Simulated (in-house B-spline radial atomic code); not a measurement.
Inner levels of livermorium as electrons are removed. A shift is the extra binding of the orbital against the neutral atom ([Rn] 5f14 6d10 7s2 7p4). The density at the nucleus is averaged over the nuclear charge. Computed with an all-electron radial atomic-structure program (B-spline basis): Dirac-Hartree-Fock, average of the configuration, finite nuclei.

For ions that NIST doesn't list, the configuration is carried over from the isoelectronic series.

```
  ion           configuration  shift of 3s1/2 (eV)  shift of 5s1/2 (eV)  shift of 4p3/2 (eV)  radius of 3s1/2 (bohr)  radius of 5s1/2 (bohr)  radius of 4p3/2 (bohr)  Σ<r²> (bohr²)  change of density at nucleus (bohr⁻³)
Lv34+  [Xe] 4f14 5d10 5f2 6s2              1031.21                948.8               994.76                0.099957                 0.41398                 0.25291         9.0028                                25084.7
Lv35+  [Xe] 4f14 5d10 5f1 6s2              1084.42               994.35              1044.57                0.099953                 0.41303                 0.25276         8.5967                                27957.9
Lv36+  [Xe] 4f14 5d10 5f1 6s1              1126.37              1031.51               1084.8                0.099952                 0.41322                 0.25266         7.9903                                -2161.1
Lv37+      [Xe] 4f14 5d10 5f1              1168.77              1068.98              1125.41                0.099952                  0.4129                 0.25257         7.3956                               -33111.2
Lv38+          [Xe] 4f14 5d10                    ?                    ?                    ?                       ?                       ?                       ?              ?                                      ?
Lv39+           [Xe] 4f14 5d9              1282.25              1163.48              1230.54                0.099937                 0.41074                 0.25221          6.692                               -28483.7
Lv40+           [Xe] 4f14 5d8              1341.18              1211.54              1284.71                0.099926                 0.40956                 0.25203         6.3659                               -25602.9
Lv41+           [Xe] 4f14 5d7                    ?                    ?                    ?                       ?                       ?                       ?              ?                                      ?
Lv42+           [Xe] 4f14 5d6              1461.04              1308.76              1394.59                0.099904                  0.4072                 0.25164         5.7337                               -19647.5
Lv43+           [Xe] 4f14 5d5              1521.95              1357.92               1450.3                0.099893                 0.40602                 0.25144         5.4271                               -16573.1
Lv44+           [Xe] 4f14 5d4              1583.52              1407.45               1506.5                0.099881                 0.40484                 0.25123         5.1265                               -13435.4
Lv45+           [Xe] 4f14 5d3              1645.74              1457.34              1563.21                0.099868                 0.40366                 0.25102         4.8319                               -10233.1
Lv46+           [Xe] 4f14 5d2              1708.62              1507.59              1620.42                0.099856                 0.40247                  0.2508         4.5431                                -6967.6
Lv47+           [Xe] 4f14 5d1              1772.14              1558.21              1678.12                0.099843                 0.40129                 0.25058         4.2598                                  -3637
Lv48+               [Xe] 4f14              1836.32              1609.18              1736.32                0.099829                  0.4001                 0.25035          3.982                                 -243.7
Lv49+  [Kr] 4d10 4f14 5s2 5p5              1904.48              1659.46              1797.59                0.099816                 0.39871                 0.25041         3.7431                                -3440.6
Lv50+  [Kr] 4d10 4f14 5s2 5p4               1973.2              1710.02              1859.29                0.099803                 0.39733                 0.25013         3.5081                                -6716.7
Lv51+  [Kr] 4d10 4f14 5s2 5p3              2042.47              1760.88               1921.4                 0.09979                 0.39596                 0.24986         3.2767                                 -10078
Lv52+  [Kr] 4d10 4f14 5s2 5p2                    ?                    ?                    ?                       ?                       ?                       ?              ?                                      ?
Lv53+  [Kr] 4d10 4f14 5s2 5p1              2182.69              1863.47              2046.85                0.099762                 0.39324                  0.2493         2.8247                               -17058.8
Lv54+      [Kr] 4d10 4f14 5s2              2253.62               1915.2              2110.19                0.099747                 0.39189                 0.24901          2.604                               -20681.6
```

(1) Fill in the row of Lv38+.

(2) Fill in the row of Lv41+.

(3) Fill in the row of Lv52+.

## Answers

(1) shift of 3s1/2 (eV): 1223.98; shift of 5s1/2 (eV): 1115.8; shift of 4p3/2 (eV): 1176.88; radius of 3s1/2 (bohr): 0.099947; radius of 5s1/2 (bohr): 0.41191; radius of 4p3/2 (bohr): 0.2524; Σ<r²> (bohr²): 7.0249; change of density at nucleus (bohr⁻³): -31301.4.

(2) shift of 3s1/2 (eV): 1400.78; shift of 5s1/2 (eV): 1259.96; shift of 4p3/2 (eV): 1339.4; radius of 3s1/2 (bohr): 0.099916; radius of 5s1/2 (bohr): 0.40838; radius of 4p3/2 (bohr): 0.25184; Σ<r²> (bohr²): 6.0466; change of density at nucleus (bohr⁻³): -22656.9.

(3) shift of 3s1/2 (eV): 2112.3; shift of 5s1/2 (eV): 1812.03; shift of 4p3/2 (eV): 1983.92; radius of 3s1/2 (bohr): 0.099776; radius of 5s1/2 (bohr): 0.3946; radius of 4p3/2 (bohr): 0.24958; Σ<r²> (bohr²): 3.0489; change of density at nucleus (bohr⁻³): -13526.2.

Cost: 22 timed runs behind this needed 0.66 to 3.8 s of wall time each (median 1.2 s), on one thread (processor not recorded).
